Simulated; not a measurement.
All-electron atom: the calcium ion Ca4+ in [Ne] 3s2 3p4. All-electron calculation, scalar-relativistic Kohn-Sham, LDA (Slater exchange, Perdew-Wang correlation), spin-polarised, spherical densities, finite nucleus; open shells are filled with parallel spins first; Fermi nuclear charge, rms radius 3.4776 fm. Program: a radial shooting solver on a logarithmic mesh with Libxc functionals.

Local quantities along the radius. ELF = 1/(1 + alpha^2) is the electron localisation function; alpha = (tau - tau_W)/tau_unif compares the Pauli kinetic energy density with that of the uniform gas (summed over spins); s = |grad rho|/(2 (3 pi^2)^(1/3) rho^(4/3)) is the reduced gradient; -r V(r) is the screened charge that the Kohn-Sham potential of spin up presents (atomic units). tau is taken from the large components.

| r (bohr) | ELF | alpha | s | -r V(r) |
|---|---|---|---|---|
| 0.004485 | 1.000 | 0.01387 | 0.4320 | 19.72 |
| 0.005656 | 1.000 | 0.01463 | 0.4297 | 19.65 |
| 0.007132 | 1.000 | 0.01574 | 0.4309 | 19.56 |
| 0.008995 | 1.000 | 0.01733 | 0.4358 | 19.44 |
| 0.01143 | 1.000 | 0.01974 | 0.4451 | 19.29 |
| 0.01442 | 0.999 | 0.02321 | 0.4589 | 19.10 |
| 0.01819 | 0.999 | 0.02852 | 0.4785 | 18.87 |
| 0.02293 | 0.999 | 0.03705 | 0.5055 | 18.59 |
| 0.02892 | 0.997 | 0.05157 | 0.5421 | 18.24 |
| 0.03677 | 0.994 | 0.07943 | 0.5929 | 17.80 |
| 0.04637 | 0.982 | 0.1337 | 0.6570 | 17.30 |
| 0.05848 | 0.940 | 0.2517 | 0.7344 | 16.70 |
| 0.07375 | 0.787 | 0.5196 | 0.8065 | 16.02 |
| 0.093 | 0.470 | 1.062 | 0.8087 | 15.24 |
| 0.1173 | 0.266 | 1.661 | 0.6425 | 14.36 |
| 0.1491 | 0.313 | 1.480 | 0.3832 | 13.37 |
| 0.188 | 0.568 | 0.8719 | 0.2948 | 12.33 |
| 0.2371 | 0.784 | 0.5242 | 0.3677 | 11.25 |
| 0.2991 | 0.854 | 0.4130 | 0.5247 | 10.16 |
| 0.3771 | 0.804 | 0.4937 | 0.7547 | 9.133 |
| 0.4756 | 0.443 | 1.122 | 1.010 | 8.174 |
| 0.6046 | 0.119 | 2.722 | 0.8050 | 7.282 |
| 0.7625 | 0.323 | 1.446 | 0.3145 | 6.563 |
| 0.9616 | 0.804 | 0.4939 | 0.4166 | 5.941 |
| 1.213 | 0.884 | 0.3618 | 0.7428 | 5.412 |
| 1.529 | 0.820 | 0.4682 | 1.280 | 5.004 |
| 1.929 | 0.560 | 0.8864 | 2.368 | 4.693 |
| 2.452 | 0.132 | 2.563 | 5.200 | 4.430 |
| 3.092 | 0.008 | 11.22 | 13.62 | 4.229 |
| 3.9 | 0.000 | 83.49 | 46.17 | 4.096 |

On this mesh the ELF has minima near r = 0.13, 0.60 bohr, which separate the shells, and maxima near 0.30 (0.85), 1.2 (0.88).

Self-consistent cycle (total energy in hartree, residual of the potential): 1: -671.312382, 7e+00; 2: -672.798777, 4e+00; 3: -673.662297, 1e-01; 4: -673.663568, 9e-02; 5: -673.663891, 3e-03; 6: -673.663893, 5e-05; 7: -673.663894, 2e-04; 8: -673.663893, 7e-06; 9: -673.663893, 4e-06; 10: -673.663893, 2e-06; 11: -673.663893, 7e-07; 12: -673.663893, 6e-09; 13: -673.663893, 3e-09.

The calculation behind this needed 0.13 s of wall time on one thread of Arm Neoverse N1. The host was shared, so the time is rough.
